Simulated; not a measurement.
Ionisation ladder of actinium, from Ac44+ to Ac65+. Each ion is in the ground configuration listed by NIST, and IE = E(next ion) - E(this ion). All-electron calculation, scalar-relativistic Kohn-Sham, PBEsol, spin-polarised, spherical densities, finite nucleus; open shells are filled with parallel spins first (spin-orbit coupling, left out, can overturn this in heavy ions); Fermi nuclear charge, rms radius 5.6697 fm. Program: a radial shooting solver on a logarithmic mesh with Libxc functionals.

species      configuration  E (hartree)  IE, Delta-SCF (eV)  -e(HOMO) (eV)     HOMO  IE, NIST (eV)       kind  error (eV)
Ac44+             [Kr] 4d9  -24448.4280              2384.8         2353.0  4d down           2362     theory       +22.8
Ac45+             [Kr] 4d8  -24360.7873              2452.1         2420.1  4d down           2430     theory       +22.1
Ac46+             [Kr] 4d7  -24270.6749              2519.7         2487.6  4d down           2503     theory       +16.7
Ac47+             [Kr] 4d6  -24178.0791              2587.5         2555.3  4d down           2572     theory       +15.5
Ac48+             [Kr] 4d5  -24082.9915              2673.2         2640.0    4d up           2639     theory       +34.2
Ac49+             [Kr] 4d4  -23984.7548              2743.2         2709.9    4d up           2762     theory       -18.8
Ac50+             [Kr] 4d3  -23883.9426              2813.7         2780.2    4d up           2833     theory       -19.3
Ac51+             [Kr] 4d2  -23780.5413              2884.4         2850.8    4d up           2908     theory       -23.6
Ac52+             [Kr] 4d1  -23674.5398              2955.4         2921.7    4d up           2980     theory       -24.6
Ac53+                 [Kr]  -23565.9299              3336.9         3304.4       4p           3264     theory       +72.9
Ac54+    [Ar] 3d10 4s2 4p5  -23443.3005              3406.5         3374.2  4p down           3334     theory       +72.5
Ac55+    [Ar] 3d10 4s2 4p4  -23318.1153              3475.0         3443.4  4p down           3409     theory       +66.0
Ac56+    [Ar] 3d10 4s2 4p3  -23190.4129              3563.8         3530.6    4p up           3479     theory       +84.8
Ac57+    [Ar] 3d10 4s2 4p2  -23059.4442              3634.8         3601.8    4p up           3811     theory      -176.2
Ac58+    [Ar] 3d10 4s2 4p1  -22925.8691              3704.6         3672.2    4p up           3893     theory      -188.4
Ac59+        [Ar] 3d10 4s2  -22789.7287              4112.7         4079.7       4s           4093     theory       +19.7
Ac60+        [Ar] 3d10 4s1  -22638.5915              4193.2         4160.0    4s up           4175  semi-emp.       +18.2
Ac61+            [Ar] 3d10  -22484.4939              6835.7         6759.3       3d           6767     theory       +68.7
Ac62+             [Ar] 3d9  -22233.2860              6997.7         6920.9  3d down           6923     theory       +74.7
Ac63+             [Ar] 3d8  -21976.1240              7160.6         7083.4  3d down           7088     theory       +72.6
Ac64+             [Ar] 3d7  -21712.9753              7324.2         7246.7  3d down           7265     theory       +59.2
Ac65+             [Ar] 3d6  -21443.8141              7488.3         7410.6  3d down           7430     theory       +58.3

Reference values: NIST Atomic Spectra Database (exp. = measured, semi-emp. = semi-empirical, theory = theoretical value adopted there). The ionisation energy per charge of the ion left behind rises most, in proportion, at Ac61+ ([Ar] 3d10), from 68.741 to 110.25 eV. Open shells are spherical and high-spin; term and fine-structure splittings are not resolved. Spin-orbit splitting is averaged out at the scalar-relativistic level.

Timing: 23 timed runs behind this needed 0.13 to 0.22 s of wall time each (median 0.15 s), on one thread (processor not recorded).
